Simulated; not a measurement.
Mean bond length (Å) of eight halogen compounds: PBE-D3(BJ) beside PBE0-D3(BJ), computed with an electronic-structure code for isolated molecules in the bases named; differences from unrounded values. The eight are the first of their class met in an unordered collection, after screening for sound electronic states; none was chosen by its value. Each level has its own optimised geometry.

```csv
molecule,basis,PBE0-D3(BJ)
"(2R)-1,1-difluoro-2-methylcyclopropane (C4H6F2), SMILES C[C@@H]1CC1(F)F",def2-SVP,1.271
"1-bromocyclobutene (C4H5Br), SMILES C1(=CCC1)Br",def2-SVP,1.328
"C₃H₄BrF, SMILES F[C@@H]1C[C@H]1Br",def2-SVP,1.346
"C4H6F2, SMILES [C@H]1(F)C[C@H](C1)F",def2-SVP,1.288
"1-bromo-2,2-dichloro-1-fluoroethene (C₂BrCl₂F), SMILES FC(Br)=C(Cl)Cl",def2-SVP,1.588
"C₄H₆F₂, SMILES F[C@H]1CC[C@@H]1F",def2-SVP,1.287
"(Z)-1-chlorobut-1-ene (C₄H₇Cl), SMILES C(C)/C=C\Cl",def2-SVP,1.253
"3,3-difluoro-2-methylprop-1-ene (C4H6F2), SMILES FC(F)C(=C)C",def2-SVP,1.239
```

**Question.** Estimate the PBE-D3(BJ) values and say how PBE-D3(BJ) differs from PBE0-D3(BJ) over the set. (The exact figures need the calculation; the answer reports its results.)

**Answer.** 
| molecule | PBE-D3(BJ) | difference |
|---|---|---|
| (2R)-1,1-difluoro-2-methylcyclopropane (C4H6F2), SMILES C[C@@H]1CC1(F)F | 1.282 | 0.011 |
| 1-bromocyclobutene (C4H5Br), SMILES C1(=CCC1)Br | 1.338 | 0.010 |
| C₃H₄BrF, SMILES F[C@@H]1C[C@H]1Br | 1.357 | 0.012 |
| C4H6F2, SMILES [C@H]1(F)C[C@H](C1)F | 1.299 | 0.011 |
| 1-bromo-2,2-dichloro-1-fluoroethene (C₂BrCl₂F), SMILES FC(Br)=C(Cl)Cl | 1.603 | 0.015 |
| C₄H₆F₂, SMILES F[C@H]1CC[C@@H]1F | 1.298 | 0.011 |
| (Z)-1-chlorobut-1-ene (C₄H₇Cl), SMILES C(C)/C=C\Cl | 1.262 | 0.009 |
| 3,3-difluoro-2-methylprop-1-ene (C4H6F2), SMILES FC(F)C(=C)C | 1.250 | 0.010 |
PBE-D3(BJ) lies below PBE0-D3(BJ) in 0 and above it in 8 of the eight; the mean signed difference is 0.011 and the largest 0.015 Å.
